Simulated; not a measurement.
Consider the ligand exchange at the Si–C bond: `C[SiH2]CF` + NH₃ → `N[SiH2]CF` + CH₄.

Calculated with an electronic-structure code (gas phase, PBE0-D4/def2-TZVP geometries, no zero-point term in ΔE). CCSD(T)/CBS is the MP2 limit (def2-TZVPP, def2-QZVPP) plus CCSD(T) − MP2 in def2-TZVPP, frozen cores. This one scheme is used for every species. DFT in def2-TZVPP. Each species was taken in one conformer, which may not be the lowest.

```tsv
level	ΔE (kcal/mol)
BLYP-D4	-12.8
BHLYP-D4	-13.9
```

(1) What does CCSD(T)/CBS give? (An estimate is asked.)

Largest T1 diagnostic among the species: 0.011.

## Answers

(1) The program gave: -12.4 kcal/mol. The listed levels differ from it by -0.4, -1.5 kcal/mol.

From BLYP to BHLYP (50 % exact exchange), in def2-TZVPP and without D4, ΔE moves by −1.1 kcal/mol. In def2-TZVPP, CCSD(T) changes the Hartree–Fock value by +2.6 kcal/mol (the triples alone add +0.3 kcal/mol) and MP2 changes it by +2.1 kcal/mol. Leaving LDA and LC-ωPBE aside and taking each functional with its dispersion term where it has one, the values, not all of them listed here, spread over 2.8 kcal/mol, from BHLYP-D4 to PBE-D4.

CCSD(T)/CBS has its own doubt, a few kJ/mol and more with outer-core shells, so smaller differences from it don't rank the levels.

Wall times of runs on species here (4 to 11 atoms): BLYP-D4/def2-TZVPP single point (4 runs), 0.25 to 2.8 s each; PBE0-D4/def2-TZVP vibrational analysis (4 runs), 1.7 s to 3.1 min each. They ran on 2 threads of various AMD EPYC and Arm Neoverse processors (where recorded). Some hosts were shared, and the program was a development build.
